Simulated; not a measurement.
The tin ion Sn2+, 48 electrons, occupied as [Kr] 4d10 5s1 6s1 (not the ground configuration).

Calculated with a radial shooting solver on a logarithmic mesh with Libxc functionals: Dirac Kohn-Sham, PBE, spin-unpolarised, spherical densities, finite nucleus; Fermi nuclear charge, rms radius 4.6519 fm.

Energy parts (Ry):
total: -12354.84434
kinetic: 13008.68904
electron-nucleus: -29910.34727
Hartree: 4875.99187
exchange-correlation: -329.17798

Orbitals (lengths in bohr, moments of r in powers of bohr; <r^-3> diverges for s and p1/2):
orbital,occ.,eigenvalue (Ry),<r>,<1/r>,<r^-3>
1s1/2,2,-2132.692,0.02905,53.08,-
2s1/2,2,-323.3120,0.1251,12.31,-
2p1/2,2,-302.1197,0.1058,12.29,-
2p3/2,4,-285.1678,0.1112,11.45,4301
3s1/2,2,-63.76669,0.3391,4.351,-
3p1/2,2,-55.15638,0.3299,4.260,-
3p3/2,4,-52.06081,0.3411,4.053,800.6
3d3/2,4,-36.84275,0.3125,3.899,125.8
3d5/2,6,-36.20380,0.3161,3.845,117.4
4s1/2,2,-11.53012,0.8185,1.706,-
4p1/2,2,-8.66713,0.8650,1.589,-
4p3/2,4,-8.11039,0.8944,1.523,144.0
4d3/2,4,-3.62162,1.075,1.239,15.73
4d5/2,6,-3.54373,1.088,1.222,14.52
5s1/2,1,-2.19759,2.146,0.6046,-
6s1/2,1,-0.83083,4.784,0.2682,-

The highest occupied level is 6s1/2 at -11.304 eV. The density falls to 0.001 e/bohr^3 at r = 4.94 bohr. The electron density at the nucleus is 1.911e+05 e/bohr^3. Summed over all electrons, <r^2> = 53.64 bohr^2, which gives a Langevin (diamagnetic) susceptibility term of -42.5 x 10^-6 cm^3/mol.

Run time: the run behind this took 0.12 s on one thread (processor not recorded).
